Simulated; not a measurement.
Consider the cleavage of the Si–Ge bond: `C[SiH2][GeH2][F]` + dimethylamine → `C[SiH2]N(C)C` + `[F][GeH3]`.

Isolated molecules relaxed with PBE0-D4/def2-TZVP; ΔE leaves out vibrations. CBS: MP2 limit from def2 TZ/QZ plus the TZ coupled-cluster correction, frozen cores. DFT in def2-TZVPP. For Ge outer-core shells are correlated without core-valence functions, which leaves a few kJ/mol of doubt a bond. Scalar relativity is left out up to krypton. Each species was taken in one conformer, which may not be the lowest.

```tsv
species	B97M-V energy (Eh)
`C[SiH2][GeH2][F]`	-2508.27529
`CNC`	-135.20439
`C[SiH2]N(C)C`	-465.19781
`[F][GeH3]`	-2178.29504
```

Problem. Work out ΔE.

Solution. ΔE = (-465.19781) + (-2178.29504) − (-2508.27529) − (-135.20439) = -0.01317 Eh = -8.3 kcal/mol. CCSD(T)/CBS gives -7.9 kcal/mol.

Problem. What do rigid-rotor, harmonic-oscillator terms from PBE0-D4/def2-TZVP frequencies (298.15 K, 1 bar) make of the CCSD(T)/CBS value? (Best estimate.)

Solution. The calculation gave: ΔZPE = -1.9 kcal/mol, ΔH = -9.9 kcal/mol, ΔS = -19 J/(mol·K), ΔG = -8.6 kcal/mol. Modes under 50 cm⁻¹ make the entropy rough.

Largest T1 diagnostic among the species: 0.012.

From PBE to PBE0 (25 % exact exchange), in def2-TZVPP and without D4, ΔE moves by −1.4 kcal/mol. At CCSD(T), def2-SVP lies −1.0 kcal/mol from the extrapolated value and def2-TZVPP −0.6 kcal/mol. The D4 term adds −1.7 kcal/mol with B3LYP and −0.9 kcal/mol with PBE0; it sums over pairs of atoms, weighted by their polarisabilities, and B3LYP, whose exchange is more repulsive, gets the larger term.

B3LYP here is the variant with VWN-RPA as its local correlation; programs differ in this.

Wall-clock times of runs on species here (5 to 16 atoms): PBE0-D4/def2-TZVPP single point (4 runs), 1.6 to 2.8 s each on 2 to 4 threads, plus one NVIDIA H100 GPU for one of the runs; PBE0-D4/def2-TZVP vibrational analysis (4 runs), 36 s to 2.4 min each on 2 to 4 threads, plus one NVIDIA H100 GPU for one of the runs. They ran on AMD EPYC 7R13 or Arm Neoverse V2 (where recorded). Some hosts and some GPUs were shared with other jobs. The program was a development build.
